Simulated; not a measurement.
Values are calculated unless marked as measured or tabulated.
P2+, configuration [Ne] 3s2 3p0.5 4f0.5 (fractional occupations, a model configuration).

Level of theory: non-relativistic Kohn-Sham, MS2 meta-GGA, spin-polarised, spherical densities, point nucleus; open shells are filled with parallel spins first; meta-GGA in the generalised Kohn-Sham scheme (a radial shooting solver on a logarithmic mesh with Libxc functionals).

Energy parts (Ry):
part                       energy
total                  -679.51317
kinetic                 678.65515
electron-nucleus      -1592.02795
Hartree                 278.54622
exchange-correlation    -44.68658

Orbitals (lengths in bohr, moments of r in powers of bohr; <r^-3> diverges for s and p1/2):
| orbital | occ. | eigenvalue (Ry) | <r^-3> | <r^2> | <r^4> |
|---|---|---|---|---|---|
| 1s up | 1 | -155.4882 | - | 0.01450 | 0.0005435 |
| 1s down | 1 | -155.4821 | - | 0.01450 | 0.0005434 |
| 2s up | 1 | -15.11796 | - | 0.3181 | 0.1843 |
| 2s down | 1 | -15.11452 | - | 0.3182 | 0.1841 |
| 2p up | 3 | -11.34382 | 62.76 | 0.2930 | 0.1868 |
| 2p down | 3 | -11.33548 | 62.73 | 0.2929 | 0.1863 |
| 3s up | 1 | -2.80387 | - | 3.370 | 17.61 |
| 3s down | 1 | -2.72730 | - | 3.371 | 17.73 |
| 3p up | 0.5 | -2.03416 | 5.629 | 4.219 | 29.00 |
| 3p down | 0 | -1.97286 | 5.582 | 4.273 | 29.78 |
| 4f up | 0.5 | -0.40794 | 0.008216 | 46.81 | 3175 |

The highest occupied level is 4f up at -5.550 eV. The configuration is held as typed, so some empty levels lie below it. The electron density at the nucleus is 2195 e/bohr^3. Spin moment in Bohr magnetons: 1.

Run on one thread of a shared host, so times are rough (Arm Neoverse V2): 0.12 s of CPU time, 0.12 s wall, 15 iterations on 2486 mesh points.
